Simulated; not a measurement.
The numbers below are computed, except where a source is named.
Species: Te3+. Configuration: [Kr] 4d10 5s1.5 5p1 5d0.5 (fractional occupations, a model configuration). Level of theory: scalar-relativistic Kohn-Sham, OLYP, spin-polarised, spherical densities, point nucleus; open shells are filled with parallel spins first (spin-orbit coupling, left out, can overturn this in heavy ions) (a radial shooting solver on a logarithmic mesh with Libxc functionals).

Unscreened Slater integrals over Kohn-Sham orbitals (eV). They are taken over the spin-up orbitals.

integral,value
"F0(5d,5d)",8.1478
"F2(5d,5d)",4.3740
"F4(5d,5d)",2.9494
"F0(5d,5p)",9.2322
"F2(5d,5p)",4.5599
"G1(5d,5p)",5.1706
"G3(5d,5p)",3.2582
"F0(5d,5s)",9.5687
"G2(5d,5s)",3.1852
"F0(5d,4d)",10.494
"F2(5d,4d)",2.1959
"F4(5d,4d)",0.95306
"G0(5d,4d)",0.55778
"G2(5d,4d)",0.66060
"G4(5d,4d)",0.53458
"F0(5p,5p)",11.165
"F2(5p,5p)",6.1158
"F0(5p,5s)",11.886
"G1(5p,5s)",7.9987
"F0(5p,4d)",13.808
"F2(5p,4d)",4.0320
"G1(5p,4d)",1.3214
"G3(5p,4d)",1.2232
"F0(5s,5s)",12.832
"F0(5s,4d)",15.564
"G2(5s,4d)",2.0401
"F0(4d,4d)",25.558
"F2(4d,4d)",12.929
"F4(4d,4d)",8.5652

Derived for the open shells (J is the average intra-shell exchange parameter used in DFT+U). 5p: J = F2/5 = 1.223 eV. 5d: Racah B = F2/49 - 5 F4/441 = 0.05583 eV, C = 35 F4/441 = 0.2341 eV, C/B = 4.19, F4/F2 = 0.674, J = (F2 + F4)/14 = 0.5231 eV.

The calculation behind this took 0.3 s (wall time) on one thread (processor not recorded).
